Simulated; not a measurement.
Reactions of BrH₃O₃Ti (`[OH][Ti]([OH])([OH])[Br]`).

Computed with an electronic-structure code on PBE0-D4/def2-TZVP structures; ΔE is electronic, products minus reactants. CBS: MP2 limit from def2 TZ/QZ plus the TZ coupled-cluster correction, frozen cores. This one scheme is used for every species. DFT in def2-TZVPP. def2 core potentials past Kr. For Br, I, Sn, Ti outer-core shells are correlated without core-valence functions, which leaves a few kJ/mol of doubt a bond. Scalar relativity is left out up to krypton. Each species was taken in one conformer, which may not be the lowest.

```
                                                                                                                   reaction  PBE0-D4 (kJ/mol)  HF/CBS(def2) (kJ/mol)  CCSD(T)/CBS(def2) (kJ/mol)
                                                        `[OH][Ti]([OH])([OH])[Br]` + H₂O → `[OH][Ti]([OH])([OH])[OH]` + HBr                43                     37                          44
                                                         `[OH][Ti]([OH])([OH])[Br]` + H–F → `[OH][Ti]([OH])([OH])[F]` + HBr                -9                    -22                          -2
`[OH][Ti]([OH])([OH])[Br]` + `CC1=CC(C)=[O+][Sn-]([Cl])[O]1` → `CC1=CC(C)=[O+][Ti-]([OH])([OH])([OH])[O]1` + `[Cl][Sn][Br]`                 7                      0                           7
                                                        `[OH][Ti]([OH])([OH])[Br]` + H₂S → `[OH][Ti]([OH])([OH])[SH]` + HBr                63                     78                          65
                                                        `[OH][Ti]([OH])([OH])[Br]` + HCl → `[OH][Ti]([OH])([OH])[Cl]` + HBr                 3                      0                           5
                                                          `[OH][Ti]([OH])([OH])[Br]` + HI → `[OH][Ti]([OH])([OH])[I]` + HBr                 7                     14                           7
                                                       `[OH][Ti]([OH])([OH])[Br]` + NH₃ → `[NH2][Ti]([OH])([OH])[OH]` + HBr               100                    101                          96
                                            `[OH][Ti]([OH])([OH])[Br]` + `FB1C=C1` → `[OH][Ti]([OH])([OH])[F]` + `BrB1C=C1`                25                     31                          28
```

Largest T1 diagnostic: 0.025, for `[OH][Ti]([OH])([OH])[SH]`.

Wall-clock times of runs on species here (2 to 21 atoms): PBE0-D4/def2-TZVPP single point (19 runs), 0.15 to 6.5 s each on 2 to 8 threads, plus one NVIDIA H100 GPU for 3 of the runs; CCSD(T)/def2-TZVPP single point (19 runs), 0.25 s to 6 min each on 2 to 8 threads, plus one NVIDIA H100 GPU for 3 of the runs; PBE0-D4/def2-TZVP relaxation (19 runs), 0.6 s to 1.8 min each on 2 to 8 threads, plus one NVIDIA H100 GPU for 3 of the runs; PBE0-D4/def2-TZVP vibrational analysis (17 runs), 0.8 s to 2.9 min each on 2 to 8 threads, plus one NVIDIA H100 GPU for one of the runs. They ran on various AMD EPYC and Arm Neoverse processors (where recorded). Some hosts and some GPUs were shared, and the program was a development build.
